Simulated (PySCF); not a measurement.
Job file and geometry (Å, from PBE0-D3(BJ)/def2-SVP) of an NMR shielding run on `[Br][Zn]([Br])(<-[O]1CCCC1)<-[O]1CCCC1`, C8H16Br2O2Zn, PySCF, GIAO B3LYP/pcSseg-1 Zn:pcSseg-2 NMR shielding, non-relativistic, gas phase; density fitting, a coarse starting grid and PySCF grid level 2 are the driver's defaults:

```
$ OMP_NUM_THREADS=2 python probes_run.py task.json out

{"job": {"kind": "nmr", "xc": "B3LYP", "basis": {"default": "pcSseg-1", "Zn": "pcSseg-2"}, "pop": false}, "charge": 0, "multiplicity": 1}
Zn     1.257577     0.011017     1.062000
Br     0.615211    -0.295637     3.283029
Br     3.258075     0.346010    -0.085227
O      0.026823     1.498091     0.285874
C      0.585621     2.672864    -0.330756
C     -0.505357     3.725925    -0.227777
C     -1.254791     3.295717     1.029817
C     -1.241149     1.786995     0.891221
H      0.878589     2.422108    -1.359599
H      1.498221     2.953292     0.218454
H     -0.095116     4.743859    -0.170024
H     -1.172364     3.681849    -1.103778
H     -0.697643     3.591771     1.932868
H     -2.271160     3.706643     1.101228
H     -1.288947     1.242278     1.845283
H     -2.041729     1.425705     0.222648
O      0.267343    -1.478313     0.004624
C     -0.200217    -2.678069     0.644599
C     -0.334769    -3.695574    -0.477222
C      0.710532    -3.218097    -1.480775
C      0.568143    -1.713322    -1.378837
H     -1.141900    -2.452665     1.164284
H      0.539640    -2.978388     1.403589
H     -0.170534    -4.724180    -0.127178
H     -1.340775    -3.649226    -0.923961
H      1.721187    -3.520667    -1.162983
H      0.545215    -3.592598    -2.500609
H      1.481647    -1.151660    -1.622019
H     -0.267987    -1.334143    -1.991496
```

Q: What does the program print?

A: 
```
coarse grid: 113456 points
cycle   1  E = -7392.1264853862  dE = -1.392e+00  |g| = 1.660e+00  |ddm| = 4.791e+00
cycle   2  E = -7391.8110018341  dE =  3.155e-01  |g| = 2.477e+00  |ddm| = 1.630e+00
cycle   3  E = -7392.3297553502  dE = -5.188e-01  |g| = 4.063e-01  |ddm| = 1.010e+00
cycle   4  E = -7392.3388384981  dE = -9.083e-03  |g| = 9.052e-02  |ddm| = 1.497e-01
cycle   5  E = -7392.3399893092  dE = -1.151e-03  |g| = 3.613e-02  |ddm| = 7.299e-02
cycle   6  E = -7392.3401926067  dE = -2.033e-04  |g| = 8.121e-03  |ddm| = 2.535e-02
cycle   7  E = -7392.3402046787  dE = -1.207e-05  |g| = 2.265e-03  |ddm| = 8.327e-03
cycle   8  E = -7392.3402055737  dE = -8.951e-07  |g| = 3.619e-04  |ddm| = 1.706e-03
final grid: 237224 points
cycle   9  E = -7392.3401787436  dE = -4.507e-07  |g| = 3.906e-04  |ddm| = 4.015e-03
cycle  10  E = -7392.3401787352  dE =  8.426e-09  |g| = 4.489e-04  |ddm| = 7.825e-04
cycle  11  E = -7392.3401787784  dE = -4.319e-08  |g| = 1.351e-04  |ddm| = 3.935e-04
cycle  12  E = -7392.3401787797  dE = -1.241e-09  |g| = 2.230e-05  |ddm| = 4.758e-05
cycle  13  E = -7392.3401787797  dE = -4.366e-11  |g| = 1.000e-05  |ddm| = 2.032e-05
converged SCF energy = -7392.3401787797

GIAO shielding tensors (ppm)
atom      isotropic    diamagn.    paramagn.     s11        s22        s33       span
  0 Zn    1559.944    2531.232    -971.288   1319.987   1407.822   1952.023    632.035
  1 Br    2929.833    3127.605    -197.772   2857.125   2905.515   3026.860    169.735
  2 Br    2917.394    3127.846    -210.452   2848.893   2890.666   3012.625    163.732
  3 O      280.956     403.782    -122.826    175.244    288.619    379.004    203.761
  4 C      105.438     240.538    -135.100     65.478     97.718    153.118     87.640
  5 C      150.125     253.503    -103.377    127.943    159.379    163.054     35.111
  6 C      149.933     253.440    -103.508    127.488    159.136    163.173     35.685
  7 C      108.406     243.683    -135.277     68.356     99.681    157.182     88.826
  8 H       27.203      31.473      -4.270     20.925     28.572     32.113     11.188
  9 H       27.234      30.698      -3.464     19.630     29.796     32.277     12.646
 10 H       29.470      26.933       2.537     25.237     26.157     37.017     11.781
 11 H       29.665      31.110      -1.445     24.718     27.256     37.022     12.305
 12 H       29.604      30.055      -0.451     24.635     28.782     35.395     10.760
 13 H       29.661      28.272       1.389     24.935     26.492     37.556     12.622
 14 H       26.084      32.128      -6.043     18.645     27.880     31.727     13.082
 15 H       28.062      33.623      -5.561     22.188     27.099     34.901     12.713
 16 O      280.930     403.958    -123.028    174.695    288.193    379.904    205.209
 17 C      106.094     240.453    -134.359     65.713     97.490    155.080     89.366
 18 C      149.994     253.531    -103.538    126.961    159.599    163.420     36.459
 19 C      150.148     253.293    -103.144    127.823    159.391    163.231     35.409
 20 C      108.341     244.070    -135.730     67.820    100.011    157.190     89.370
 21 H       27.204      31.294      -4.090     20.960     28.436     32.215     11.255
 22 H       27.314      30.472      -3.158     19.886     29.459     32.596     12.710
 23 H       29.460      26.911       2.549     25.218     26.126     37.036     11.818
 24 H       29.639      31.112      -1.473     24.694     27.239     36.985     12.291
 25 H       29.599      30.134      -0.534     24.585     28.777     35.436     10.851
 26 H       29.660      28.458       1.202     24.948     26.504     37.526     12.578
 27 H       25.925      32.307      -6.382     18.350     27.423     32.001     13.652
 28 H       28.073      33.851      -5.777     22.171     27.243     34.805     12.634
```

Q: Turn these shieldings into chemical shifts. Shifts are taken against calculated references (same method and geometry level): 79Br (σref 2544.71) vs HBr; 17O (σref 334.04) against H2O; 13C (σref 179.24), 1H (σref 31.38) vs TMS.

A: Averaging equivalent atoms: Br 1/2: -379; O 3/16: 53.1; C 4/7/17/20: 72.2; C 5/6/18/19: 29.2; H 8/9/14/15/21/22/27/28: 4.25; H 10/11/12/13/23/24/25/26: 1.79 ppm. No reference was computed at this level for Zn. Experimental scales use liquid or dissolved standards, which lie at an offset from isolated H2O (liquid H2O: subtract about 36 ppm).

Relativistic effects, spin–orbit coupling among them, are left out; they matter for Br and for the light atoms bonded to it. The averaged H atoms aren't alike in the static structure (σ from 26 to 28 ppm); the average presumes fast exchange among these sites.

Size and cost of the density-fitted run: 405 basis functions; peak memory 4.2 GiB.

Run time: the B3LYP/pcSseg-1 Zn:pcSseg-2 NMR shielding run behind this (29 atoms in its input) took 77 s (wall time) on 2 threads of AMD EPYC 9R45. The host was shared with other jobs, which can slow a run.
